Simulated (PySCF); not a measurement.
Geometry:
```tsv
atom	x (Å)	y (Å)	z (Å)
In1	0.000	0.033	-0.567
N2	-0.043	-0.105	1.864
H3	-0.264	-1.051	2.173
H4	-0.741	0.520	2.265
H5	0.860	0.145	2.265
C6	2.194	-0.010	-0.717
C7	2.840	-1.237	-0.083
H8	2.591	0.915	-0.263
H9	2.465	0.050	-1.785
H10	3.942	-1.239	-0.168
H11	2.614	-1.320	0.995
H12	2.483	-2.173	-0.544
C13	-1.043	1.965	-0.683
C14	-0.347	3.094	0.069
H15	-2.073	1.826	-0.312
H16	-1.148	2.230	-1.749
H17	-0.889	4.055	0.005
H18	-0.234	2.873	1.145
H19	0.670	3.276	-0.316
C20	-1.134	-1.824	-0.882
C21	-2.499	-1.843	-0.202
H22	-0.515	-2.670	-0.536
H23	-1.251	-1.973	-1.969
H24	-3.049	-2.788	-0.363
H25	-2.424	-1.713	0.893
H26	-3.148	-1.029	-0.564
```

Calculated, not measured (PySCF 2.14.0 with density-fitted response routines): PBE0/pcSseg-1 (def2-TZVP on In) with gauge-including orbitals, geometry from PBE0-D3(BJ)/def2-SVP. scalar relativity only through the core potential, one conformer, one averaged value for each set of equivalent atoms, no solvent.

Chemical shifts δ = σref − σ; 13C (σ = 184.41 ppm), 1H (σ = 31.27 ppm) vs TMS; 15N (σ = 265.67 ppm) against NH3, all at this level.

```tsv
atoms	nucleus	count	δ (ppm)
H8/H9/H15/H16/H22/H23	1H	6	0.34
N2	15N	1	?
H10/H11/H12/H17/H18/H19/H24/H25/H26	1H	9	1.16
H3/H4/H5	1H	3	?
C7/C14/C21	13C	3	14.8
C6/C13/C20	13C	3	1.4
```

Fill in the missing shifts.

## Answers


- H3/H4/H5: 1.10 ppm, hydrogen on a nitrogen bonded to In
- N2: 17.8 ppm, nitrogen bonded to In, 3 H

In is described by an effective core potential, so it has no shielding of its own here; spin–orbit effects on the atoms bonded to it, which can be large, are absent, and the values of these neighbours are rough. OH/NH shifts are gas-phase values; hydrogen bonding in solution moves them, usually downfield. Shifts are as computed, not scaled to solution data. Of 1211 compounds with measured shifts, 218 miss one by over three times the rms of a fit or turn the order of signals round; such compounds aren't used in these exercises. Experimental scales use liquid or dissolved standards, which lie at an offset from isolated NH3 (liquid NH3: subtract about 20 ppm).

Cost: the PBE0/pcSseg-1 In:def2-TZVP NMR shielding run behind this (26 atoms in its input) took 3.3 min (wall time) on one thread of AMD EPYC, with a peak memory of 1.4 GiB. The host was shared with other jobs.
